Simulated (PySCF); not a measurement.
Ionisation energy of Cm⁷⁹⁺ by level of theory

Cm⁷⁹⁺ [Ne] 3s2 3p5 [3p1/2^2 3p3/2^3, M_J = 3/2] → Cm⁸⁰⁺ [Ne] 3s2 3p4 [3p1/2^2 3p3/2^2, M_J = 2], as a difference of total energies. Calculation: PySCF 2.14, in an even-tempered Gaussian basis (17 s from 32 bohr⁻², ratio 2.4; 15 p from 42 bohr⁻², ratio 2.4; 4 d from 140 bohr⁻², ratio 2.6; 4 f from 220 bohr⁻², ratio 2.6); the two-component X2C-1e Hamiltonian. Correlated levels: 1s2 frozen; the 50 highest virtual spinors dropped. "Screened" scales the spin-orbit matrix elements by Boettger's factors to mimic the two-electron term; Breit and QED terms are absent.

```tsv
method	ionisation energy (eV)
GHF (spin-free)	11263.0
GMP2 (spin-free)	11264.5
GHF (screened spin-orbit)	10929.0
GMP2 (screened spin-orbit)	10930.4
```

Breit and QED terms and the two-electron picture change are absent.

The spin-free rows relax to the high-spin LS determinant and lack the spin-orbit shift.

The labels give the starting determinants; with spin-orbit coupling the two ends relaxed to ⟨J²⟩ = 3.75, ⟨L²⟩ = 2.16, ⟨S²⟩ = 0.91 and ⟨J²⟩ = 6.00, ⟨L²⟩ = 3.43, ⟨S²⟩ = 1.47.

For comparison: 10920 ± 140 eV (theoretical estimate listed by NIST; NIST Atomic Spectra Database, ionization energies).
